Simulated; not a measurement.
`C=[C](N)[AlH2]` + `[SiH3]S` → `C=C(N)S[SiH3]` + `[AlH3]`  (substitution at a C–Al bond)

Isolated molecules relaxed with PBE0-D4/def2-TZVP; ΔE leaves out vibrations. CCSD(T)/CBS is the MP2 limit (def2-TZVPP, def2-QZVPP) plus CCSD(T) − MP2 in def2-TZVPP, frozen cores. This one scheme is used for every species. Functionals use def2-TZVPP. One conformer a species, not always the lowest.

```csv
species,RPA@PBE/def2-TZVPP energy (Eh)
`C=[C](N)[AlH2]`,-376.62379
`[SiH3]S`,-689.39431
`C=C(N)S[SiH3]`,-822.15388
`[AlH3]`,-243.84844
```

(1) Work out ΔE.

(2) What do rigid-rotor, harmonic-oscillator terms from PBE0-D4/def2-TZVP frequencies (298.15 K, 1 bar) make of the CCSD(T)/CBS value? (Estimate.)

Largest T1 diagnostic among the species: 0.012.

Results:

(1) ΔE = (-822.15388) + (-243.84844) − (-376.62379) − (-689.39431) = 0.01578 Eh = +41.4 kJ/mol. CCSD(T)/CBS gives +42.2 kJ/mol.

(2) Computed: ΔZPE = -2.4 kJ/mol, ΔH = +39.6 kJ/mol, ΔS = -33 J/(mol·K), ΔG = +49.6 kJ/mol.

At CCSD(T), def2-SVP lies −9.1 kJ/mol from the extrapolated value and def2-TZVPP −0.2 kJ/mol. The D4 term adds −9.6 kJ/mol with B3LYP and −5.3 kJ/mol with PBE0; it sums over pairs of atoms, weighted by their polarisabilities, and B3LYP, whose exchange is more repulsive, gets the larger term. In def2-TZVPP, CCSD(T) changes the Hartree–Fock value by −8.1 kJ/mol (the triples alone add −2.6 kJ/mol) and MP2 changes it by −12.6 kJ/mol.

B3LYP here is the variant with VWN-RPA as its local correlation; programs differ in this.

Wall-clock times of runs on species here (4 to 12 atoms): CCSD(T)/def2-SVP single point (4 runs), 0.15 to 4.5 s each on 2 to 4 threads; CCSD(T)/def2-QZVPP single point, 4.9 s on 2 threads; MP2/def2-QZVPP single point (3 runs), 5.5 to 25 s each on 2 to 4 threads; PBE0-D4/def2-TZVP vibrational analysis (4 runs), 6 s to 2.6 min each on 2 to 4 threads. They ran on Arm Neoverse V1 or virtual AMD Turin (where recorded). Some hosts were shared with other jobs. The program was a development build.
